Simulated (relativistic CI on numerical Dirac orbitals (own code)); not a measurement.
**What each ingredient does to the levels of Lr91+**

Base calculation: Dirac-Coulomb-Breit CI, separate exchange-only KLI orbitals for each configuration, QED by a radiative potential, unscaled Slater integrals.

CI space (outside the closed core [Ne]): 3s2, 3s.3p, 3p2, 3s.3d, 3d2, 3p.3d, 3p.4s, 3s.4s, 3d.4s, 3s.4p, 3s.4d, 3s.4f, 3s.5s, 3s.5p, 4s2, 3s.5d, 3s.5f, 3s.5g, 3s.6s, 3s.6p, 3s.6d. Levels of other configurations are missing.

The lowest level and the first level of each name with at least 55 % of one term (blank where a level has no safe partner in the second run):

```
      Level  Base (eV)  Shift (eV)
   3s2 1S_0       0.00        0.00
3s.3p 3P°_0     245.36       +1.44
3s.3p 3P°_1     271.37       -1.19
   3p2 3P_0     579.21       -1.95
3s.3p 3P°_2    2165.01       +1.42
3s.3p 1P°_1    2221.99       -4.07
   3p2 3P_1    2474.24       +0.41
 3s.3d 3D_1    2489.34       +0.01
3p.3d 3F°_2    2749.55       +2.38
 3s.3d 3D_3    2867.23       +0.09
 3s.3d 1D_2    2893.04       -2.68
   3p2 3P_2    4403.70       -0.37
   3p2 1S_0    4434.54       -3.05
3p.3d 3P°_1    4709.22       -1.69
```

At this charge energies of transitions that change n are usually good to better than 1 %, and those within a shell (Δn = 0) to a few per cent.

(1) One thing was changed in a second run, which moved the levels as shown. Which?
A. only the first 3 configurations
B. valence Slater integrals scaled by 0.9
C. QED terms removed
D. Breit term removed
E. configuration mixing switched off

Answers

(1) B. Valence Slater integrals scaled by 0.9. Scaling acts on the splittings between terms and on the mixing, and leaves the fine structure of pure LS terms nearly alone; in jj coupling it moves the levels of one term differently.

LS names give the leading component of a level, which can be under half, so a name can repeat, a term be missing and a line seem to break the LS rules.

Run times: of two timed runs behind this, the shorter needed 2.1 s of wall time and the longer 2.6 s, on one thread (processor not recorded).
